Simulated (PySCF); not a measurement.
I3Si, charge +1, singlet, at a GFN2-xTB geometry (a state made from the parent by changing its charge) (all electrons, no relativity); PySCF with PBE/STO-3G.

PySCF was given this input:
```python
from pyscf import gto, scf, dft

mol = gto.Mole()
mol.atom = '''
    I    -1.995948   -1.358900    0.001896
    Si    0.000000    0.000000   -0.000000
    I     2.173791   -1.047706   -0.085821
    I    -0.177843    2.406605    0.083926
'''
mol.basis = 'sto-3g'
mol.charge = 1
mol.spin = 0
mol.verbose = 4
mol.build()

mf = dft.RKS(mol)
mf.xc = 'pbe'
mf.kernel()
```

It wrote (shortened):

```
PySCF version 2.14.0

[INPUT] verbose = 4
[INPUT] num. atoms = 4
[INPUT] num. electrons = 172
[INPUT] charge = 1
[INPUT] spin (= nelec alpha-beta = 2S) = 0
[INPUT] symmetry False subgroup None
[INPUT] Mole.unit = angstrom
[INPUT] Symbol           X                Y                Z      unit          X                Y                Z       unit  Magmom
[INPUT]  1 I     -1.995948000000  -1.358900000000   0.001896000000 AA   -3.771795078873  -2.567948830671   0.003582920732 Bohr   0.0
[INPUT]  2 Si     0.000000000000   0.000000000000   0.000000000000 AA    0.000000000000   0.000000000000   0.000000000000 Bohr   0.0
[INPUT]  3 I      2.173791000000  -1.047706000000  -0.085821000000 AA    4.107869642044  -1.979877399064  -0.162178185736 Bohr   0.0
[INPUT]  4 I     -0.177843000000   2.406605000000   0.083926000000 AA   -0.336074563171   4.547824340009   0.158597154730 Bohr   0.0

nuclear repulsion = 1554.09992888667
number of shells = 38
number of NR pGTOs = 270
number of NR cGTOs = 90
basis = sto-3g
ecp = {}

******** <class 'pyscf.dft.rks.RKS'> ********
method = RKS
initial guess = minao
damping factor = 0
level_shift factor = 0
DIIS = <class 'pyscf.scf.diis.CDIIS'>
diis_start_cycle = 1
diis_space = 8
diis_damp = 0
SCF conv_tol = 1e-09
SCF conv_tol_grad = None
SCF max_cycles = 50
direct_scf = True
direct_scf_tol = 1e-13
XC library pyscf.dft.libxc version 7.1.2
    S. Lehtola, C. Steigemann, M. J. T. Oliveira, and M. A. L. Marques,  SoftwareX 7, 1–5 (2018)
XC functionals = pbe
    J. P. Perdew, K. Burke, and M. Ernzerhof,  Phys. Rev. Lett. 77, 3865 (1996)
    J. P. Perdew, K. Burke, and M. Ernzerhof,  Phys. Rev. Lett. 78, 1396 (1997)
    J. P. Perdew, K. Burke, and M. Ernzerhof,  Phys. Rev. Lett. 77, 3865 (1996)
    J. P. Perdew, K. Burke, and M. Ernzerhof,  Phys. Rev. Lett. 78, 1396 (1997)
radial grids:
    Treutler-Ahlrichs [JCP 102, 346 (1995); DOI:10.1063/1.469408] (M4) radial grids

becke partition: Becke, JCP 88, 2547 (1988); DOI:10.1063/1.454033
pruning grids: <function nwchem_prune>
grids dens level: 3
symmetrized grids: False
atomic radii adjust function: <function treutler_atomic_radii_adjust>
small_rho_cutoff = 0
Set gradient conv threshold to 3.16228e-05
Initial guess from minao.
tot grids = 85056
init E= -20778.289386265
  HOMO = -0.781567804804872  LUMO = -0.608769815732089  gap/eV = 4.70207
cycle= 1 E= -20842.2007467616  delta_E= -63.9  |g|= 0.731  |ddm|= 2.89
  HOMO = -0.356735875289436  LUMO = -0.334620734317894  gap/eV = 0.60178
cycle= 2 E= -20840.9957310789  delta_E= 1.21  |g|= 1.56  |ddm|= 4.98
  HOMO = -0.355084418551933  LUMO = -0.242995679755032  gap/eV = 3.05009
cycle= 3 E= -20842.4852784465  delta_E= -1.49  |g|= 0.104  |ddm|= 3.97
  HOMO = -0.361815419011644  LUMO = -0.25620098627353  gap/eV = 2.87392
cycle= 4 E= -20842.4910082542  delta_E= -0.00573  |g|= 0.019  |ddm|= 0.233
  HOMO = -0.361203059477251  LUMO = -0.257844520537775  gap/eV = 2.81253
cycle= 5 E= -20842.4911677241  delta_E= -0.000159  |g|= 0.0024  |ddm|= 0.0339
  HOMO = -0.36136111699043  LUMO = -0.25797767446802  gap/eV = 2.81321
cycle= 6 E= -20842.4911707679  delta_E= -3.04e-06  |g|= 0.000849  |ddm|= 0.00649
  HOMO = -0.361351315304626  LUMO = -0.258045537015988  gap/eV = 2.81109
cycle= 7 E= -20842.4911711093  delta_E= -3.41e-07  |g|= 0.000141  |ddm|= 0.00159
  HOMO = -0.361350414466499  LUMO = -0.258055100766849  gap/eV = 2.81081
cycle= 8 E= -20842.4911711206  delta_E= -1.13e-08  |g|= 2.75e-05  |ddm|= 0.000387
  HOMO = -0.361350760794536  LUMO = -0.258057736601618  gap/eV = 2.81075
cycle= 9 E= -20842.491171121  delta_E= -4e-10  |g|= 2.25e-06  |ddm|= 7.73e-05
  HOMO = -0.361350794869653  LUMO = -0.258056951635224  gap/eV = 2.81077
Extra cycle  E= -20842.491171121  delta_E= 2.55e-11  |g|= 5.92e-06  |ddm|= 1.73e-05
converged SCF energy = -20842.491171121
```
